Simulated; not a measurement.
Input (B3LYP/def2-TZVPD):

Input:
```yaml
crystal:
  periodic: [false, false, false]
  atoms:
    - {symbol: Au, position_ang: [-0.00000000, -0.00000000, -1.27682546]}
    - {symbol: Au, position_ang: [0.00000000, 0.00000000, 1.27682546]}
basis:
  gaussian:
    orbitals: def2-TZVPD
hamiltonian:
  xc: {name: B3LYP}
magnetization: {spin_polarized: true, initial_magnetization: 2}
```

End of the output:

```
integrals: 0.03 GiB planned
800 factors; their error is unknown
mean field: 0.34 GiB planned
mean field evaluation 1: about -7387.0249 eV, gradient 1.9e1 eV
mean field evaluation 2: about -7385.4300 eV, gradient 3.0e1 eV
mean field evaluation 4: about -7388.3134 eV, gradient 7.0e-1 eV
mean field evaluation 8: about -7388.3760 eV, gradient 7.8e-3 eV
mean field evaluation 16: about -7388.3760 eV, gradient 1.5e-5 eV
mean field evaluation 32: about -7388.1782 eV, gradient 3.7e-3 eV
mean field -7388.37596139 eV, -271.5178085599 hartree, gradient 3.5e-6 eV, S^2 2.002300; 8 other end points of the search recorded, 0 dependent functions left out
reference -7388.37615163 eV, -271.5178155512 hartree; 20, 18 occupied and 66, 68 virtual orbitals, 800 factors
Total energy: -7388.37615163 eV, -271.5178155512 hartree
```

This state (charge 0, triplet) is run at the relaxed geometry of the species with charge 0 and multiplicity 1, and is a spin state other than that species' own.
